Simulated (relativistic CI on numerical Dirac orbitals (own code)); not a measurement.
Calculated levels, Db LXX

Calculated at this level of theory: Dirac-Coulomb-Breit CI, orbitals from a KLI potential per configuration, QED by a radiative potential, unscaled Slater integrals (own radial code, finite nucleus).

Configurations in the expansion (outside the closed core [Ar] 3d10): 4s²4p⁶, 4s²4p⁵4d, 4s²4p⁵4f, 4s4p⁶4d, 4s4p⁶4f, 4s²4p⁵5s, 4p⁶4d4f, 4p⁶4d², 4p⁵4d³, 4p⁵4d²4f, 4p⁵4d²5s, 4p⁶4f², 4p⁵4d4f², 4p⁵4f³, 4p⁵4f²5s. Double excitations out of closed p, d and f shells are left out; levels of such configurations are missing from the list, as are those of other unlisted configurations, and high levels can miss mixing partners.

| No. | Configuration | Term | J | E (Ry) | % | Landé g | Lifetime (s) | jj configuration (%) |
| --- | --- | --- | --- | --- | --- | --- | --- | --- |
| 1 | 4s²4p⁶ | ¹S | 0 | 0.000 | 100 |  |  | closed (100) |
| 2 | 4s²4p⁵4d | ³P° | 0 | 19.371 | 100 |  |  | 4p3/2^3 4d3/2 (100) |
| 3 | 4s²4p⁵4d | ³P° | 1 | 20.121 | 63 | 1.126 | 2.17e-11 | 4p3/2^3 4d3/2 (99) |
| 4 | 4s²4p⁵4d | ³F° | 3 | 20.281 | 54 | 1.057 | 1.59e-02 | 4p3/2^3 4d3/2 (100) |
| 5 | 4s²4p⁵4d | ³D° | 2 | 20.471 | 53 | 1.059 | 1.62e-03 | 4p3/2^3 4d3/2 (100) |
| 6 | 4s²4p⁵4d | ³F° | 4 | 28.642 | 100 | 1.239 | 1.19e-07 | 4p3/2^3 4d5/2 (100) |
| 7 | 4s²4p⁵4d | ¹D° | 2 | 28.955 | 47 | 1.198 | 9.99e-08 | 4p3/2^3 4d5/2 (100) |
| 8 | 4s²4p⁵4d | ³D° | 3 | 29.592 | 70 | 1.225 | 9.33e-08 | 4p3/2^3 4d5/2 (100) |
| 9 | 4s²4p⁵4d | ¹P° | 1 | 31.744 | 58 | 1.012 | 2.36e-13 | 4p3/2^3 4d5/2 (98) |
| 10 | 4s²4p⁵4f | ³D | 1 | 52.041 | 100 | 0.490 | 6.87e-13 | 4p3/2^3 4f5/2 (100) |
| 11 | 4s²4p⁵4f | ³G | 4 | 52.701 | 54 | 1.025 | 6.10e-13 | 4p3/2^3 4f5/2 (100) |
| 12 | 4s²4p⁵4f | ³D | 2 | 52.768 | 55 | 0.941 | 6.38e-13 | 4p3/2^3 4f5/2 (96) |
| 13 | 4s²4p⁵4f | ³F | 3 | 53.120 | 51 | 0.990 | 5.84e-13 | 4p3/2^3 4f5/2 (100) |
| 14 | 4s²4p⁵4f | ³G | 5 | 55.192 | 100 | 1.189 | 1.06e-12 | 4p3/2^3 4f7/2 (100) |
| 15 | 4s²4p⁵4f | ¹F | 3 | 55.585 | 44 | 1.130 | 1.07e-12 | 4p3/2^3 4f7/2 (100) |
| 16 | 4s²4p⁵4f | ³F | 4 | 56.022 | 71 | 1.169 | 1.02e-12 | 4p3/2^3 4f7/2 (100) |
| 17 | 4s²4p⁵4f | ¹D | 2 | 56.071 | 63 | 0.985 | 1.25e-12 | 4p3/2^3 4f7/2 (96) |
| 18 | 4s²4p⁵4d | ³F° | 2 | 66.653 | 74 | 0.754 | 2.81e-10 | 4p1/2 4p3/2^4 4d3/2 (100) |
| 19 | 4s²4p⁵4d | ³D° | 1 | 68.952 | 46 | 0.828 | 3.90e-14 | 4p1/2 4p3/2^4 4d3/2 (100) |
| 20 | 4s²4p⁵4d | ³P° | 2 | 75.565 | 47 | 1.274 | 3.15e-10 | 4p1/2 4p3/2^4 4d5/2 (100) |
| 21 | 4s²4p⁵4d | ³F° | 3 | 75.872 | 44 | 1.099 | 2.36e-10 | 4p1/2 4p3/2^4 4d5/2 (100) |
| 22 | 4s4p⁶4d | ³D | 1 | 82.809 | 100 | 0.488 | 3.67e-14 | 4s 4d3/2 (100) |
| 23 | 4s4p⁶4d | ³D | 2 | 83.239 | 67 | 1.097 | 3.81e-14 | 4s 4d3/2 (99) |
| 24 | 4s4p⁶4d | ³D | 3 | 91.429 | 98 | 1.318 | 3.94e-14 | 4s 4d5/2 (98) |
| 25 | 4s4p⁶4d | ¹D | 2 | 92.444 | 67 | 1.043 | 3.88e-14 | 4s 4d5/2 (99) |
| 26 | 4s²4p⁵4f | ³G | 3 | 99.243 | 73 | 0.814 | 6.04e-13 | 4p1/2 4p3/2^4 4f5/2 (100) |
| 27 | 4s²4p⁵4f | ³F | 2 | 100.093 | 44 | 0.879 | 5.23e-13 | 4p1/2 4p3/2^4 4f5/2 (99) |
| 28 | 4s²4p⁵4f | ³D | 3 | 102.192 | 53 | 1.193 | 6.07e-13 | 4p1/2 4p3/2^4 4f7/2 (99) |
| 29 | 4s²4p⁵4f | ³G | 4 | 102.246 | 41 | 1.073 | 1.07e-12 | 4p1/2 4p3/2^4 4f7/2 (100) |
| 30 | 4s4p⁶4f | ³F° | 2 | 115.311 | 100 | 0.656 | 3.78e-14 | 4s 4f5/2 (100) |

Energies count from the lowest computed level; ° marks odd parity; lifetimes are radiative, by E1, M1, E2, M2, E3 decay to levels of this space only; some are left blank where a channel outside the calculation adds to the decay or the decay crosses a small, uncertain gap. Filled j subshells are mostly left out of the jj labels.

The mean weight of the leading LS term, summed over parents, in these 30 levels is 68 %, and that of the leading jj configuration (from the same eigenvectors) 99 %, so jj coupling describes them better and the LS labels are nominal.

At this charge energies of transitions that change n are usually good to better than 1 %, and those within a shell (Δn = 0) to a few per cent.

LS names give the leading component of a level, which can be under half, so a name can repeat, a term be missing and a line seem to break the LS rules.

Time and hardware: the run behind this took 1.3 s on one thread of Arm Neoverse V2. The host was shared, so the time is rough.
